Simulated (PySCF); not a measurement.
C2H9ClOSi2, SMILES C[SiH2]O[Si@@H](C)Cl. Heavy atoms are numbered as in [CH3:1][SiH2:2][O:3][Si@@H:4]([CH3:5])[Cl:6]. Hydrogens are named by the atom that carries them.

The structure is a stationary point at ωB97X-D3(BJ)/def2-SVP. The structure was generated by enumeration; whether it is a known compound was not checked. Other conformers were not sampled.

The numbers are results of PBE/def2-TZVP in PySCF, not measurements.

ESP charges are fitted to the potential on shells at 1.4 to 2.0 van der Waals radii. Atomic charges (e), one atom of each kind:

```
atom          IAO  meta-Löwdin  ESP fit
----------  -----  -----------  -------
C1 (CH3)    -0.75        -0.62    -0.67
Si2 (SiH2)   0.97         0.83     0.58
O3          -0.85        -0.79    -0.37
Si4 (SiH)    1.13            …     0.59
C5 (CH3)    -0.76            …    -0.80
Cl6         -0.34            …    -0.20
H on C1      0.17            …     0.16
H on Si2    -0.14        -0.11    -0.12
H on Si4    -0.15            …    -0.09
H on C5      0.17         0.14     0.21
```

Task: Some entries are withheld; supply them. (An estimate is asked for; the answer gives what the named calculation found.)

Result: 
- Si4 (SiH), meta-Löwdin: 1.00
- C5 (CH3), meta-Löwdin: -0.62
- Cl6, meta-Löwdin: -0.32
- H on C1, meta-Löwdin: 0.14
- H on Si4, meta-Löwdin: -0.11

Task: Give the Mayer and Wiberg (Löwdin basis) orders of the bonds. (Estimate from the structure and the level; the computed values follow.)

Result: 
| bond | Mayer | Wiberg |
|---|---|---|
| C1–Si2 | 1.02 | 1.26 |
| Si2–O3 | 1.11 | 1.50 |
| O3–Si4 | 1.21 | 1.60 |
| Si4–C5 | 1.03 | 1.25 |
| Si4–Cl6 | 1.12 | 1.75 |
